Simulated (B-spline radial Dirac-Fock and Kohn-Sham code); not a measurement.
Electron momentum distribution of Po⁵⁺: Compton profiles

System: polonium as Po⁵⁺ in the configuration [Xe] 4f14 5d10 6s1.

Input file task.json (cfg lists n, l and occupation; rrms is the nuclear radius in fm):

```json
{"items": [{
  "Z": 84,
  "q": 5,
  "cfg": [[1, 0, 2], [2, 0, 2], [2, 1, 6], [3, 0, 2], [3, 1, 6], [3, 2, 10], [4, 0, 2], [4, 1, 6], [4, 2, 10], [4, 3, 14], [5, 0, 2], [5, 1, 6], [5, 2, 10], [6, 0, 1]],
  "A": 209,
  "rrms": 5.5628,
  "do": ["scatter"],
  "s": [0.0, 0.05, 0.1, 0.15, 0.2, 0.25, 0.3, 0.35, 0.4, 0.45, 0.5, 0.6, 0.7, 0.8, 0.9, 1.0, 1.1, 1.2, 1.4, 1.6, 1.8, 2.0, 2.5, 3.0, 3.5, 4.0, 5.0, 6.0],
  "pz": [0, 0.1, 0.2, 0.3, 0.4, 0.5, 0.6, 0.8, 1.0, 1.2, 1.4, 1.6, 1.8, 2.0, 2.5, 3.0, 4.0, 5.0, 7.0, 10.0, 15.0, 20.0, 30.0, 40.0, 60.0, 100.0],
  "hv_scatter": [1000, 5000, 8047.8, 10000, 30000, 100000, 200000, 1000000]
}]}
```

Launch: `python xray_run.py task.json out`

Model: the impulse approximation on Dirac-Fock densities. Program: a radial finite-basis atomic code. pz is in atomic units of momentum; subshell profiles are per electron, for a selection of subshells; open shells are spread over both j values by their weights.

```
 pz   J total   J 2p1/2   J 4d3/2   J 5d3/2   J 6s1/2
  0     7.656    0.0147    0.0688     0.190     0.696
0.1     7.637    0.0147    0.0688     0.190     0.679
0.2     7.580    0.0147    0.0688     0.190     0.632
0.3     7.493    0.0147    0.0688     0.190     0.562
0.4     7.384    0.0147    0.0688     0.190     0.476
0.5     7.263    0.0147    0.0688     0.190     0.386
0.6     7.137    0.0147    0.0688     0.190     0.300
0.8     6.891    0.0147    0.0688     0.189     0.165
  1     6.656    0.0147    0.0688     0.186    0.0911
1.2     6.412    0.0147    0.0688     0.181    0.0637
1.4     6.135    0.0147    0.0688     0.172    0.0588
1.6     5.815    0.0147    0.0687     0.160    0.0583
1.8     5.460    0.0147    0.0686     0.145    0.0545
  2     5.089    0.0147    0.0685     0.128    0.0465
2.5     4.219    0.0147    0.0679    0.0839    0.0226
  3     3.563    0.0147    0.0665    0.0485   0.00931
  4     2.830    0.0147    0.0610    0.0132   0.00544
  5     2.401    0.0147    0.0515   0.00555   0.00441
  7     1.661    0.0146    0.0283   0.00471   0.00102
 10    0.9447    0.0144   0.00732   0.00165  0.000559
 15    0.4660    0.0134   0.00242  0.000313  0.000129
 20    0.2631    0.0117   0.00210  0.000282  5.23e-05
 30    0.1032   0.00749  0.000635  9.22e-05  2.52e-05
 40   0.04866   0.00414  0.000148  2.17e-05  4.56e-06
 60   0.01570   0.00114  1.07e-05  1.57e-06  1.61e-06
100  0.003464  0.000125    < 1e-6    < 1e-6    < 1e-6
```

J(0) = 7.656. The 5d5/2 subshell gives the largest part, 15 %.

Mean momentum ⟨p⟩ by subshell (a.u.): 1s1/2 94.3, 2s1/2 33.6, 2p1/2 44.0, 2p3/2 37.2, 3s1/2 16.9, 3p1/2 20.1, 3p3/2 18.1, 3d3/2 21.7, 3d5/2 21.0, 4s1/2 8.85, 4p1/2 9.96, 4p3/2 9.10, 4d3/2 10.2, 4d5/2 9.87, 4f5/2 10.5, 4f7/2 10.3, 5s1/2 4.01, 5p1/2 4.28, 5p3/2 3.89, 5d3/2 3.77, 5d5/2 3.64, 6s1/2 1.70.

Values without a named source are computed, but for edge energies of neutral atoms, which are taken from tables.
